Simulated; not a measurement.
Task: Species: Es34+. Configuration: [Kr] 4d10 4f14 5s2 5p3. Method: scalar-relativistic Kohn-Sham, PBE, spin-polarised, spherical densities, finite nucleus; open shells are filled with parallel spins first (spin-orbit coupling, left out, can overturn this in heavy ions); Fermi nuclear charge, rms radius 5.85 fm (estimated from 0.836 A^(1/3) + 0.57 fm); computed with a radial shooting solver on a logarithmic mesh with Libxc functionals. Some entries of the table are withheld. Estimate them.

orbital,occ.,eigenvalue (eV),r(max) (bohr),<r^2> (bohr^2)
1s up,1,-140072.5,0.007065,0.0002114
1s down,1,-140071.2,0.007065,0.0002114
2s up,1,-27824.89,0.04297,0.003124
2s down,1,-27824.22,0.04297,0.003124
2p up,3,-22680.60,0.03756,0.002915
2p down,3,-22679.61,0.03756,0.002915
3s up,1,-7962.602,0.1222,0.01999
3s down,1,-7961.811,0.1222,0.01999
3p up,3,-6556.543,0.1268,0.02210
3p down,3,-6555.688,0.1268,0.02210
3d up,5,-5474.546,0.1040,0.01850
3d down,5,-5473.714,0.1040,0.01850
4s up,1,-2850.991,0.2700,0.08963
4s down,1,-2849.608,0.2701,0.08959
4p up,3,-2387.796,0.2917,0.1060
4p down,3,-2386.281,0.2917,0.1058
4d up,5,-1972.154,(1),0.1130
4d down,5,-1970.432,(2),0.1127
4f up,7,-1553.528,(3),0.1039
4f down,7,-1551.790,(4),0.1035
5s up,1,-1357.570,0.5329,0.3231
5s down,1,-1349.523,0.5316,0.3223
5p up,3,-1186.901,0.5830,0.3848
5p down,0,-1178.365,0.5821,0.3849

Result: 
(1) 4d up r(max) (bohr): 0.2931
(2) 4d down r(max) (bohr): 0.2931
(3) 4f up r(max) (bohr): 0.2492
(4) 4f down r(max) (bohr): 0.2491

Time and hardware: the calculation behind this took 0.26 s of wall time on one thread (processor not recorded).
